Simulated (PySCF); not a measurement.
Stepwise substitution at one centre (Sn SiH3-C2H5). Isolated molecules, 0 K electronic values unless said otherwise. One relaxed conformer stands for each flexible species; it need not be the lowest. Strings in code marks are SMILES.

Calculation: PBE-D3(BJ)/def2-TZVP // PBE0-D3(BJ)/def2-SVP (PySCF). Excitations are Tamm–Dancoff values on a coarser integration grid. The basis has no diffuse functions, so Rydberg states are missing or too high.

```
species                                                                                      S1 oscillator strength  S1 excitation (TDA) (eV)  LUMO (eV)  HOMO (eV)
-------------------------------------------------------------------------------------------  ----------------------  ------------------------  ---------  ---------
0 of 4 SiH3 replaced by C2H5 (`[SiH3][Sn]([SiH3])([SiH3])[SiH3]`)                                             0.016                      5.49      -1.32      -6.63
1 of 4 SiH3 replaced by C2H5 (`[CH2]([Sn]([SiH3])([SiH3])[SiH3])C` (C–C–Sn–Si torsion 58°))                       …                         …      -1.22          …
2 of 4 SiH3 replaced by C2H5                                                                                  0.001                      5.37      -0.94      -6.23
4 of 4 SiH3 replaced by C2H5 (`C[CH2][Sn]([CH2]C)([CH2]C)[CH2]C`)                                             0.018                      5.78      -0.21          …
```

Problem. Complete the blanks.

Solution. 
- 1 of 4 SiH3 replaced by C2H5 (`[CH2]([Sn]([SiH3])([SiH3])[SiH3])C` (C–C–Sn–Si torsion 58°)), S1 oscillator strength: 0.012
- 1 of 4 SiH3 replaced by C2H5 (`[CH2]([Sn]([SiH3])([SiH3])[SiH3])C` (C–C–Sn–Si torsion 58°)), S1 excitation (TDA) (eV): 5.41
- 1 of 4 SiH3 replaced by C2H5 (`[CH2]([Sn]([SiH3])([SiH3])[SiH3])C` (C–C–Sn–Si torsion 58°)), HOMO (eV): -6.43
- 4 of 4 SiH3 replaced by C2H5 (`C[CH2][Sn]([CH2]C)([CH2]C)[CH2]C`), HOMO (eV): -5.87
